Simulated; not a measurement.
**Which is lower?**

The two ends of one reaction step of C₂H₁₅AlN₂Si₂, singlet (PBE0-D4/def2-TZVP).

A:

```
22
angstrom
Al -0.0976 -0.1534 -0.7416
C 1.4607 -0.7162 -1.8013
C -1.9287 -0.4812 -1.3821
N 0.1258 -0.3149 1.0973
Si -1.2087 0.0686 2.0964
Si 1.6557 -0.7830 1.7163
H -0.1999 2.2887 -1.7451
N 0.0059 1.8994 -0.8310
H 1.5602 -1.8065 -1.8133
H 2.4127 -0.3229 -1.4277
H 1.3705 -0.4025 -2.8477
H -2.1768 -1.5465 -1.3272
H -2.0558 -0.1877 -2.4306
H -2.6975 0.0448 -0.8053
H -0.7920 0.3070 3.5062
H -1.8570 1.3355 1.6128
H -2.2861 -0.9604 2.0988
H 1.6150 -0.8813 3.2026
H 2.1113 -2.0949 1.1773
H 2.7204 0.2084 1.3650
H -0.6657 2.2783 -0.1683
H 0.9275 2.2205 -0.5513
```

B:

Al1  (-1.081, 0.183, -0.396)
C2  (2.045, 0.391, -1.566)
C3  (-1.638, -1.198, -1.644)
N4  (-0.218, -0.179, 1.150)
Si5  (0.028, 1.057, 2.333)
Si6  (0.432, -1.744, 1.485)
H7  (1.314, 1.202, -1.607)
N8  (-1.485, 1.883, -0.673)
H9  (1.563, -0.566, -1.773)
H10  (2.500, 0.361, -0.577)
H11  (2.811, 0.568, -2.320)
H12  (-0.787, -1.746, -2.056)
H13  (-2.193, -0.770, -2.483)
H14  (-2.283, -1.937, -1.160)
H15  (0.433, 2.339, 1.689)
H16  (-1.196, 1.328, 3.136)
H17  (1.110, 0.640, 3.268)
H18  (-0.074, -2.287, 2.777)
H19  (0.042, -2.678, 0.395)
H20  (1.919, -1.718, 1.568)
H21  (-2.041, 2.207, -1.447)
H22  (-1.201, 2.662, -0.102)
(Å)

Computed with an electronic-structure code (basis: def2-TZVPP); correlated methods freeze the cores. B3LYP uses VWN-RPA correlation.

Task: Which structure is lower at CCSD(T), and by how much? (Judge from chemistry; the value comes from the calculation.)

Result: Computed: A, by 1.93 kcal/mol (electronic energy, against the other). By their contacts, A is C₂H₁₅AlN₂Si₂ ([CH3][Al]([CH3])([NH3])[N]([SiH3])[SiH3]) and B is a complex of CH₁₁AlN₂Si₂ ([CH3][Al]([NH2])[N]([SiH3])[SiH3]) + CH₄.

Task: Do the other methods give the same order? (A judgement: the text doesn't fix the answer.)

Result: By the calculation: Not all: BLYP-D4, B2PLYP, HF give the other order.

```csv
method,E(B) − E(A) (kcal/mol)
SPW92,5.65
PBE-D4,2.34
BLYP-D4,-0.68
r2SCAN-D4,2.20
B97M-V,1.66
PBE0-D4,3.40
B3LYP-D4,0.27
r2SCAN0-D4,2.94
BHLYP-D4,1.02
CAM-B3LYP-D4,0.61
wB97X-V,1.91
wB97M-V,1.98
B2PLYP,-0.20
PBE-QIDH,3.31
RPA on PBE,1.52
HF,-2.05
MP2,1.76
CCSD,1.45
CCSD(T),1.93
```

T1 diagnostic: at most 0.011.

Labels in which every atom is bracketed show which atoms are joined, not bond orders.

For scale, one of the runs: CCSD(T)/def2-TZVPP, 460 basis functions, launched by `dft run in.yaml --threads 4 --pin off --events-out ev --progress --plain --max-ram 63488MiB --backend cuda --devices 0, --max-vram 37GiB`. Time: 34 s of wall clock on 4 CPU threads of an AMD EPYC 7R13 and a share of one NVIDIA H100; the host was shared. Peak host memory: 1.2 GiB.
